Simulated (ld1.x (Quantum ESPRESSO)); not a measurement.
Plane-wave convergence, PAW potential for lead

- Element: lead
- Generator: ld1.x (Quantum ESPRESSO) 7.5
- Type: PAW
- Functional: PBE
- Relativity: scalar-relativistic
- Frozen core: [Xe] 4f14
- Valence charge: 14
- Reference configuration: 5d10 6s1.75 6p2.25
- Partial waves: 6s (bound): rcut 1.80, rcutus 1.90 bohr; 6s channel at 1.55 Ry: rcut 1.80, rcutus 1.90 bohr; 6p (bound): rcut 1.65, rcutus 2.05 bohr; 6p channel at 2.6 Ry: rcut 1.65, rcutus 2.05 bohr; 5d (bound): rcut 1.35, rcutus 1.45 bohr; 5d channel at -1.3 Ry: rcut 1.35, rcutus 1.45 bohr
- Local potential: all-electron potential smoothed inside 1.75 bohr (lloc = -1)
- Core correction: Bessel-smoothed model core inside 1.25 bohr
- Augmentation charge: PSQ, inside the norm-conserving radii

The pseudo-atom Hamiltonian at the reference potential is diagonalised in spherical Bessel functions j_l(qr) that vanish at 20 bohr, with q² up to the cutoff. All-electron valence levels (Ry): 6s -0.9061, 6p -0.2708, 5d -1.5887.

How do the lowest levels (Ry) of each channel move with the cutoff, and are there ghosts?

| cutoff (Ry) | s #1 | s #2 | p #1 | p #2 | p #3 | d #1 | d #2 | f #1 | Σ f·Δε (mRy) |
| --- | --- | --- | --- | --- | --- | --- | --- | --- | --- |
| 8 | -0.8988 | -0.0435 | -0.2664 | 0.0214 | 0.1264 | -0.1640 | 0.0559 | 0.1029 | 14270.7 |
| 18 | -1.0430 | -0.9041 | -0.2709 | 0.0208 | 0.1252 | -0.9607 | 0.0467 | 0.1029 | 6283.9 |
| 35 | -2.3851 | -0.9061 | -0.8885 | -0.2708 | 0.0210 | -1.5381 | 0.0444 | 0.1029 | 506.4 |
| 55 | -2.4530 | -0.9061 | -0.9159 | -0.2708 | 0.0210 | -1.5879 | 0.0442 | 0.1029 | 8.6 |
| 90 | -2.4541 | -0.9061 | -0.9176 | -0.2708 | 0.0210 | -1.5886 | 0.0442 | 0.1029 | 1.2 |
| 140 | -2.4542 | -0.9061 | -0.9176 | -0.2709 | 0.0210 | -1.5887 | 0.0442 | 0.1029 | 0.3 |
| 400 | -2.4542 | -0.9061 | -0.9177 | -0.2709 | 0.0210 | -1.5888 | 0.0442 | 0.1029 | 0.0 |

Result: ghost states, extra bound levels that the all-electron valence spectrum of the same l lacks: s at -33.4 eV, p at -12.5 eV (a true bound ghost makes a file unfit for plane-wave use); 10 mRy is reached at 55 Ry and 1 mRy at 110 Ry.

Run time: the calculation behind this took 5 s (wall time) on one thread (processor not recorded).
